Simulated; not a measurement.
A set of 12 reactions (silylene extrusion), with CCSD(T)/CBS values in kJ/mol:

| reaction | ΔE |
| --- | --- |
| `N[SiH2]C[SiH3]` → `C[SiH2]N` + `[SiH2]` | 240.3 |
| `N[SiH2]C[SiH3]` → `C[SiH3]` + `N[SiH]` | 161.5 |
| `C=C(F)[SiH2]S` → `C=CF` + `[SiH]S` | 159.1 |
| `[SiH3][C]1([SiH3])[AlH][SiH2]1` → `[SiH3][CH]1[AlH][SiH2]1` + `[SiH2]` | 277.6 |
| `BN(B)[SiH2]F` → `BNB` + `F[SiH]` | 249.4 |
| `O=C[SiH2][SiH](O)Cl` → `O=C[SiH](O)Cl` + `[SiH2]` | 223.0 |
| `N[SiH2]C[SiH3]` → `NC[SiH3]` + `[SiH2]` | 384.7 |
| `[SiH3]S[SiH](Cl)Cl` → `Cl[Si]Cl` + `[SiH3]S` | 215.7 |
| `[SiH3]C1(Br)O[SiH2]1` → `BrC1O[SiH2]1` + `[SiH2]` | 241.0 |
| `O=C([SiH3])CBr` → `O=CCBr` + `[SiH2]` | 220.7 |
| `Cl[SiH2]CBr` → `ClCBr` + `[SiH2]` | 404.0 |
| `CC(Cl)[SiH2]Cl` → `CC(Cl)Cl` + `[SiH2]` | 391.2 |

Computed with an electronic-structure code on PBE0-D4/def2-TZVP structures; ΔE is electronic, products minus reactants. CCSD(T)/CBS adds triple-zeta CCSD(T) − MP2 to the extrapolated MP2 energy (def2 sets, frozen cores). This one scheme is used for every species. DFT in def2-TZVPP. For Br outer-core shells are correlated without core-valence functions, which leaves a few kJ/mol of doubt a bond. Scalar relativity is left out up to krypton. Each species was taken in one conformer, which may not be the lowest. Close contacts that the SMILES don't draw, and that count in the energies: H···Al 1.88 Å in `[SiH3][C]1([SiH3])[AlH][SiH2]1`; H···Al 1.90 Å in `[SiH3][CH]1[AlH][SiH2]1`.

**Question.** Give the mean, mean absolute and largest difference (level minus CCSD(T)/CBS, kJ/mol) for: r2SCAN-D4, PBE0-D4, ωB97M-V, B2PLYP, r2SCAN, HF/def2-TZVPP, MP2/def2-TZVPP, SCS-MP2/def2-TZVPP, CCSD(T)/def2-TZVPP, HF/def2-QZVPP, SCS-MP2/def2-QZVPP, HF/CBS(def2), MP2/CBS(def2), CCSD/CBS(def2). (Estimate.)

**Answer.** The program gave:
```tsv
level	mean	mean absolute	largest
r2SCAN-D4	16.0	16.0	25.3
PBE0-D4	8.0	8.0	21.6
ωB97M-V	-7.1	7.1	-11.7
B2PLYP	-10.0	10.0	-18.6
r2SCAN	13.2	13.2	23.0
HF/def2-TZVPP	-20.4	20.4	-31.9
MP2/def2-TZVPP	13.4	13.4	18.2
SCS-MP2/def2-TZVPP	0.2	1.7	-5.1
CCSD(T)/def2-TZVPP	-7.8	7.8	-9.8
HF/def2-QZVPP	-19.7	19.7	-31.2
SCS-MP2/def2-QZVPP	5.2	5.2	7.3
HF/CBS(def2)	-19.6	19.6	-31.1
MP2/CBS(def2)	21.2	21.2	27.5
CCSD/CBS(def2)	-4.0	4.0	-7.1
```

The largest T1 diagnostic in the set is 0.016, for `[SiH]S` (customary mark 0.02).

CCSD(T)/CBS is a level of theory with its own doubt, and the functionals carry their triple-zeta basis error, so these figures describe this set and don't rank the functionals.

Wall times of runs on species here (3 to 14 atoms): PBE0-D4/def2-TZVPP single point (27 runs), 0.25 to 6.5 s each; B97M-V/def2-TZVPP single point (26 runs), 0.65 to 18 s each; wB97M-V/def2-TZVPP single point (27 runs), 0.85 to 25 s each; MP2/def2-QZVPP single point (21 runs), 4.7 to 48 s each; PBE0-D4/def2-TZVP relaxation (27 runs), 1.3 s to 2 min each; PBE0-D4/def2-TZVP vibrational analysis (26 runs), 0.9 s to 5.7 min each. They ran on 2 to 4 threads of various AMD EPYC, Arm Neoverse and Intel Xeon processors (where recorded). Some hosts were shared with other jobs. The program was a development build.
